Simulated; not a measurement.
Exchange energies: the exact (Fock) value of the Kohn-Sham orbitals and density-functional approximations, as 100 (|E| - |E exact|)/|E exact|, negative where the magnitude is too small. Species: Xe [Xe]; I20+ [Ar] 3d10 4s2 4p3; Cn [Rn] 5f14 6d10 7s2; Fr8+ [Xe] 4f14 5d10 6s1. All-electron calculation, non-relativistic Kohn-Sham, PBE, spin-polarised, spherical densities, point nucleus. Program: a radial shooting solver on a logarithmic mesh with Libxc functionals. Every spin shell is full or empty, so the densities are truly spherical. Functionals are evaluated on that one density, not self-consistently.

functional             Xe      I20+        Cn      Fr8+
exact (hartree)  -179.029  -155.341  -595.266  -391.590
LDA                 -4.73     -5.19     -3.28     -3.74
B88                 0.00     0.00     +0.02     +0.01
PBE                 -0.44     -0.47     -0.35     -0.39
PBEsol              -2.23     -2.41     -1.59     -1.80
RPBE                -0.27     -0.23     -0.26     -0.28
PW91                -0.02     -0.05     +0.01     -0.01
PW86                -0.24     -0.18     -0.52     -0.47
WC                  -0.85     -0.96     -0.56     -0.66
SOGGA               -2.24     -2.43     -1.60     -1.80
EV93                -0.38     -0.15     -0.62     -0.56
revTPSS             -0.95     -0.95     -0.90     -0.94
MVS                 +0.05     -0.04     0.00     +0.05

Run times: 4 timed runs behind this took 0.25 to 0.51 s of wall time each, on one thread (processor not recorded).
